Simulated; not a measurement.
System: BNH3, charge 0, doublet. BNH3 (SMILES B[NH], doublet).
wB97X-D3(BJ)/def2-SVP geometry:
```xyz
5

B     -0.3774     0.2082     0.5514
N      0.3403    -0.1908    -0.5063
H      0.1899     0.6333     1.5444
H     -1.5948     0.1480     0.5219
H      0.9100    -0.4869    -1.2798
```
Charge 0, spin multiplicity 2.

Hartree-Fock and MP2 correlation energies in hartree. Radicals and triplets start from unrestricted determinants; spin-orbit coupling is neglected. Cores are frozen in correlated methods. No relativity.

| basis | X | E(HF) | E(corr, MP2) |
|---|---|---|---|
| cc-pVTZ | 3 | -80.87212 | -0.28223 |
| cc-pVQZ | 4 | -80.87826 | -0.30212 |
| cc-pV5Z | 5 | -80.87966 | withheld |

Problem. Fit E(corr) = E∞ + A/X³ to X = 3 and 4, predict X = 5, and compare with the run.

Solution. A = (-0.28223 - (-0.30212))/(1/27 - 1/64) = 0.9289; E∞ = -0.30212 - A/64 = -0.31663; at X = 5, E∞ + A/125 = -0.30920. The run gave -0.30970, 0.50 mEh below the prediction. The same form on X = 4 and 5 gives E∞ = -0.31765, 1.02 mEh below the first estimate.
